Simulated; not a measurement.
## One elementary step

Start structure (C₂H₈OSi, singlet), relaxed at PBE0-D4/def2-TZVP:

Si1  (-0.098, -0.068, -0.527)
C2  (0.819, 1.336, 0.292)
O3  (0.948, -1.182, -1.165)
H4  (1.517, -0.896, -1.880)
H5  (-0.947, 0.504, -1.616)
C6  (-1.152, -1.002, 0.685)
H7  (0.116, 2.060, 0.714)
H8  (1.455, 0.969, 1.102)
H9  (1.453, 1.870, -0.421)
H10  (-1.891, -0.343, 1.146)
H11  (-0.537, -1.432, 1.480)
H12  (-1.684, -1.817, 0.190)
(Å)

The step: C₂H₈OSi (C[SiH](C)O) → CH₄OSi ([CH3][SiH][O]) + CH₄; bonds formed: C2–H4; bonds broken: Si1–C2, O3–H4. Computed with an electronic-structure code (basis: def2-TZVPP and def2-QZVPP); correlated methods freeze the cores. Extrapolation: Hartree–Fock as exp(−7.88 √X), correlation as X^−2.97. Energies below are by CCSD(T) at an estimated basis limit (MP2 extrapolated from triple and quadruple zeta, plus CCSD(T) − MP2 in triple zeta).

What are the electronic barrier and the energy of the step, from the start structure to the end structure? (Judge from chemistry; the value comes from the calculation.)

Computed: Barrier 2.958 eV; step energy 1.764 eV (uphill); reverse barrier, their difference, 1.195 eV. Barrier and step energy count from the start structure, the reverse barrier from the end structure.

The saddle point: One imaginary mode of 1397i cm⁻¹.
```csv
pair,start (Å),saddle (Å),end (Å)
C2–H4,3.19,1.33,1.09
Si1–C2,1.87,2.13,3.26
O3–H4,0.96,1.44,2.88
```

Zero-point energy (harmonic, PBE0-D4): ZPE is 2.614 eV at the start and 2.488 eV at the saddle, so the barrier goes from 2.958 to 2.832 eV.

First-order rate constant out of the start structure at 298 K by transition-state theory, with harmonic vibrational free energies alone and no tunnelling: ΔA‡ = 2.839 eV, so k = (kB T/h) exp(−ΔA‡/kB T) ≈ 10^-35 s⁻¹ (an order of magnitude at best: rotation, the number of equivalent paths and anharmonicity are left out).

No T1 diagnostic of these runs exceeds 0.017.

Labels in which every atom is bracketed show which atoms are joined, not bond orders.

For scale, one of the runs: CCSD(T)/def2-TZVPP, 247 basis functions, launched by `dft run in.yaml --threads 4 --pin off --events-out ev --progress --plain --max-ram 9574MiB`. Time: 110 s of wall clock on 4 CPU threads of an Arm Neoverse V1; the host was shared. Peak host memory: 5.1 GiB.
